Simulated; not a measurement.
Consider the formal exchange of groups at the Si–N bond: `CN([SiH3])[SiH2]O` + `B1C[SiH2]1` → `[SiH3]C1B[SiH2]1` + `CN[SiH2]O`.

Gas-phase electronic energies from the program, PBE0-D4/def2-TZVP geometries. CBS: MP2 limit from def2 TZ/QZ plus the TZ coupled-cluster correction, frozen cores. DFT in def2-TZVPP. Each species was taken in one conformer, which may not be the lowest.

`CN([SiH3])[SiH2]O`:

```xyz
14

C     0.319    1.284    0.841
N    -0.219    0.117    0.146
Si   -0.958   -1.088    1.145
Si    0.082   -0.078   -1.535
O     1.514   -0.790   -1.934
H     0.546    2.084    0.130
H     1.237    1.054    1.394
H    -0.409    1.685    1.555
H    -2.081   -0.484    1.915
H    -1.455   -2.180    0.274
H     0.006   -1.641    2.138
H    -0.944   -0.984   -2.090
H     0.048    1.291   -2.120
H     2.315   -0.270   -1.857
```

`B1C[SiH2]1`:

Z-matrix (Å, degrees):
```
C
Si 1 2.033
B 1 1.486 2 63.3
H 1 1.088 2 139.0 3 -110.8
H 1 1.093 2 86.3 3 131.3
H 2 1.480 1 102.1 3 -130.0
H 2 1.487 1 125.0 3 104.0
H 3 1.187 1 132.1 2 -141.0
```

`[SiH3]C1B[SiH2]1`:

Z-matrix (Å, degrees):
```
Si
C 1 1.871
H 1 1.486 2 110.4
H 1 1.488 2 109.4 3 119.5
H 1 1.485 2 110.7 3 -121.2
B 2 1.510 1 118.3 3 153.6
Si 2 1.919 1 104.4 3 81.5
H 2 1.093 1 106.9 3 -64.3
H 6 1.187 2 137.5 1 108.3
H 7 1.481 2 111.5 1 -6.4
H 7 1.484 2 119.5 1 -139.5
```

`CN[SiH2]O`:

Z-matrix (Å, degrees):
```
C
N 1 1.446
H 1 1.097 2 113.4
H 1 1.093 2 109.4 3 -120.0
H 1 1.094 2 111.4 3 121.9
Si 2 1.705 1 125.5 3 97.3
H 2 1.008 1 113.7 3 -65.2
O 6 1.652 2 118.0 1 -83.0
H 6 1.489 2 105.4 1 38.4
H 6 1.479 2 107.7 1 160.6
H 8 0.958 6 117.8 2 73.7
```

```json
{"level": "PBE", "ΔE (kJ/mol)": "19.8"}
{"level": "r2SCAN", "ΔE (kJ/mol)": "21.6"}
{"level": "HF/def2-TZVPP", "ΔE (kJ/mol)": "20.4"}
{"level": "CCSD(T)/def2-TZVPP", "ΔE (kJ/mol)": "25.9"}
```

Problem. What does CCSD(T)/CBS give? (An estimate is asked.)

Solution. The calculation gave: +23.9 kJ/mol. The listed levels differ from it by -4.1, -2.3, -3.5, 2.0 kJ/mol.

Largest T1 diagnostic among the species: 0.014.

In def2-TZVPP, CCSD(T) changes the Hartree–Fock value by +5.5 kJ/mol (the triples alone add +1.8 kJ/mol) and MP2 changes it by +5.7 kJ/mol. From PBE to PBE0 (25 % exact exchange), in def2-TZVPP and without D4, ΔE moves by −3.0 kJ/mol.

CCSD(T)/CBS has its own doubt, a few kJ/mol and more with outer-core shells, so smaller differences from it don't rank the levels.

Wall-clock times of runs on species here (8 to 14 atoms): PBE0-D4/def2-TZVPP single point (4 runs), 1.9 to 10 s each on 2 threads, plus one NVIDIA H100 GPU for one of the runs; PBE0-D4/def2-TZVP relaxation (4 runs), 17 s to 1.9 min each on 2 threads, plus one NVIDIA H100 GPU for one of the runs; PBE0-D4/def2-TZVP vibrational analysis (3 runs), 48 s to 4 min each on 2 threads; CCSD(T)/def2-TZVPP single point (4 runs), 11 s to 11 min each on 2 threads, plus one NVIDIA H100 GPU for one of the runs. They ran on various AMD EPYC and Arm Neoverse processors. The hosts and some GPUs were shared with other jobs. The program was a development build.
